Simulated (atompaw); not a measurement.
**Plane-wave convergence, PAW (atompaw) potential for Ce**

```
Element                 : Ce
Generator               : atompaw 4.2.0.5
Type                    : PAW
Functional              : LDA (PW92)
Relativity              : scalar-relativistic
Frozen core             : [Kr] 4d10
Valence charge          : 12
Reference configuration : 4f1 5s2 5p6 5d1 6s1 6p1
Partial waves           : 5s (bound): rc 2.80 bohr; 6s (bound): rc 2.90 bohr; 5p (bound): rc 2.30 bohr; 6p (bound): rc 3.00 bohr; 5d (bound): rc 2.30 bohr; 5d channel at 1.25 Ry: rc 3.00 bohr; 4f (bound): rc 1.80 bohr; 4f channel at 0.3 Ry: rc 1.80 bohr
Local potential         : bessel scheme, radius 2.90 bohr
Core correction         : smooth core density matched at 1.55 bohr
Augmentation charge     : besselshape compensation charge, radius 2.85 bohr; PAW radius 3.00 bohr; waves and projectors: custom polynom gramschmidtortho
```

The pseudo-atom Hamiltonian at the reference potential is diagonalised in spherical Bessel functions j_l(qr) that vanish at 20 bohr, with q² up to the cutoff. All-electron valence levels (Ry): 5s -3.0773, 6s -0.3332, 5p -1.7951, 6p -0.1422, 5d -0.3011, 4f -0.4962.

How do the lowest levels (Ry) of each channel move with the cutoff, and are there ghosts?

```csv
cutoff (Ry),s #1,s #2,s #3,p #1,p #2,p #3,d #1,d #2,f #1,Σ f·Δε (mRy)
8,-3.0765,-0.3330,-0.0246,-1.7502,-0.1420,0.0239,-0.2672,0.0175,0.0710,872.5
12,-3.0771,-0.3332,-0.0247,-1.7938,-0.1421,0.0239,-0.2997,0.0160,0.0709,576.3
18,-3.0772,-0.3332,-0.0247,-1.7947,-0.1422,0.0239,-0.3009,0.0159,-0.0400,458.9
25,-3.0773,-0.3332,-0.0247,-1.7950,-0.1422,0.0239,-0.3010,0.0159,-0.4208,75.6
40,-3.0773,-0.3332,-0.0247,-1.7951,-0.1422,0.0239,-0.3010,0.0159,-0.4928,3.4
50,-3.0773,-0.3332,-0.0247,-1.7951,-0.1422,0.0239,-0.3011,0.0159,-0.4940,2.3
60,-3.0773,-0.3332,-0.0247,-1.7951,-0.1422,0.0239,-0.3011,0.0159,-0.4956,0.6
80,-3.0773,-0.3332,-0.0247,-1.7951,-0.1422,0.0239,-0.3011,0.0159,-0.4960,0.2
400,-3.0773,-0.3332,-0.0247,-1.7951,-0.1422,0.0239,-0.3011,0.0159,-0.4962,0.0
```

Result: no extra level below or beside the all-electron valence levels (s, p, d, f tested); 10 mRy is reached at 35 Ry and 1 mRy at 60 Ry.

The atompaw run behind this took 12 s of wall time on one thread (processor not recorded).
